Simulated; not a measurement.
Program: an electronic-structure code. Geometries: PBE0-D4/def2-TZVP. ΔE: electronic, gas phase. CBS: MP2 limit from def2 TZ/QZ plus the TZ coupled-cluster correction, frozen cores. This one scheme is used for every species. DFT in def2-TZVPP. B3LYP here is the variant with VWN-RPA as its local correlation; programs differ in this. Each species was taken in one conformer, which may not be the lowest.

Reaction (substitution at a C–C bond): `CCC1=C[SiH2]1` + NH₃ → `CCN` + `C1=C[SiH2]1`

`CCC1=C[SiH2]1`:

Z-matrix (Å, degrees):
```
C
C 1 1.519
H 1 1.093 2 111.0
H 1 1.092 2 111.1 3 120.2
H 1 1.093 2 111.0 3 -119.7
C 2 1.482 1 113.8 3 59.8
H 2 1.096 1 110.7 3 -62.3
H 2 1.096 1 110.7 3 -178.1
Si 6 1.814 2 154.6 1 179.7
C 6 1.333 2 137.4 1 -0.3
H 9 1.484 6 121.8 2 -75.7
H 9 1.485 6 121.9 2 75.8
H 10 1.084 6 135.7 2 0.0
```

NH₃:

```xyz
4

N     0.116    0.071   -0.247
H    -0.597    0.732    0.037
H    -0.323   -0.841   -0.287
H     0.803    0.038    0.497
```

`CCN`:

```xyz
10

C     0.563    0.508   -0.759
C    -0.357   -0.529   -0.132
N    -0.601   -0.379    1.293
H     0.698    0.329   -1.830
H     1.552    0.487   -0.289
H     0.157    1.516   -0.636
H     0.051   -1.531   -0.297
H    -1.327   -0.514   -0.640
H    -1.009    0.529    1.486
H     0.273   -0.417    1.805
```

`C1=C[SiH2]1`:

```xyz
7

C    -0.577    0.184    0.793
C    -0.183    0.957   -0.216
Si    0.479   -0.719   -0.363
H    -1.192    0.312    1.675
H    -0.337    1.987   -0.513
H     1.894   -1.027   -0.046
H    -0.083   -1.694   -1.329
```

CCSD(T)/CBS gives +0.59 eV.

(1) Another level gave +0.60 eV. Which?
A. MP2/def2-TZVPP
B. B3LYP/def2-TZVPP
C. B2PLYP/def2-TZVPP
D. r2SCAN-D4/def2-TZVPP

Largest T1 diagnostic among the species: 0.013.

Results:

(1) D. r2SCAN-D4 0.60, B2PLYP 0.56, B3LYP 0.51, MP2/def2-TZVPP 0.65 eV.

In def2-TZVPP, CCSD(T) changes the Hartree–Fock value by +0.11 eV (the triples alone add +0.02 eV) and MP2 changes it by +0.19 eV. The D4 term adds +0.07 eV with B3LYP and +0.04 eV with PBE0; it sums over pairs of atoms, weighted by their polarisabilities, and B3LYP, whose exchange is more repulsive, gets the larger term.

CCSD(T)/CBS has its own doubt, a few kJ/mol and more with outer-core shells, so smaller differences from it don't rank the levels.

Wall times of runs on species here (4 to 13 atoms): PBE0-D4/def2-TZVPP single point (4 runs), 0.46 to 5.5 s each on 2 to 4 threads; r2SCAN-D4/def2-TZVPP single point (4 runs), 1.4 to 6 s each on 2 to 4 threads; PBE0-D4/def2-TZVP relaxation (4 runs), 2.4 to 24 s each on 2 to 4 threads; CCSD(T)/def2-TZVPP single point (4 runs), 1.6 s to 3.3 min each on 2 to 4 threads; PBE0-D4/def2-TZVP vibrational analysis (3 runs), 7.5 to 47 s each on 2 threads. They ran on various AMD EPYC, Arm Neoverse and Intel Xeon processors (where recorded). Some hosts were shared with other jobs. The program was a development build.
